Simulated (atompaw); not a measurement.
**Pseudopotential generation for Hf (Z = 72): PAW (atompaw), PBE, scalar-relativistic.**

```
Element                 : hafnium
Generator               : atompaw 4.2.0.5
Type                    : PAW
Functional              : PBE
Relativity              : scalar-relativistic
Frozen core             : [Kr] 4d10 4f14
Valence charge          : 12
Reference configuration : 5s2 5p6 5d1 6s0 6p0 (charge +3)
Partial waves           : 5s (bound): rc 1.65 bohr; 6s (bound, empty): rc 1.75 bohr; 5p (bound): rc 1.40 bohr; 6p (bound, empty): rc 1.75 bohr; 5d (bound): rc 1.75 bohr; 5d channel at 0.8 Ry: rc 1.75 bohr
Local potential         : vpsmatchnc scheme with l = 3 at -0.5 Ry, radius 1.60 bohr
Core correction         : smooth core density matched at 1.35 bohr
Augmentation charge     : besselshape compensation charge, radius 1.70 bohr; PAW radius 1.75 bohr; waves and projectors: custom polynom vanderbiltortho
```

All-electron outer shells of the reference configuration (PBE, scalar-relativistic, ld1.x):

```json
{"shell": "5s", "level (eV)": "-94.27", "outermost node (bohr)": "0.55", "outermost maximum (bohr)": "1.01"}
{"shell": "5p", "level (eV)": "-62.51", "outermost node (bohr)": "0.60", "outermost maximum (bohr)": "1.16"}
{"shell": "4f", "level (eV)": "-44.15", "outermost node (bohr)": "–", "outermost maximum (bohr)": "0.45"}
{"shell": "5d", "level (eV)": "-27.13", "outermost node (bohr)": "0.66", "outermost maximum (bohr)": "1.57"}
{"shell": "6s", "level (eV)": "-25.96", "outermost node (bohr)": "1.34", "outermost maximum (bohr)": "2.55"}
{"shell": "6p", "level (eV)": "-19.30", "outermost node (bohr)": "1.58", "outermost maximum (bohr)": "3.08"}
```

Does the generator finish with these settings?

No. atompaw 4.2.0.5 stopped with "atompaw: The overlap operator has at least one negative eigenvalue!": the overlap operator built from these waves and projectors is not positive definite.

Timing: the atompaw run behind this lasted 17 s of wall time on one thread (processor not recorded).
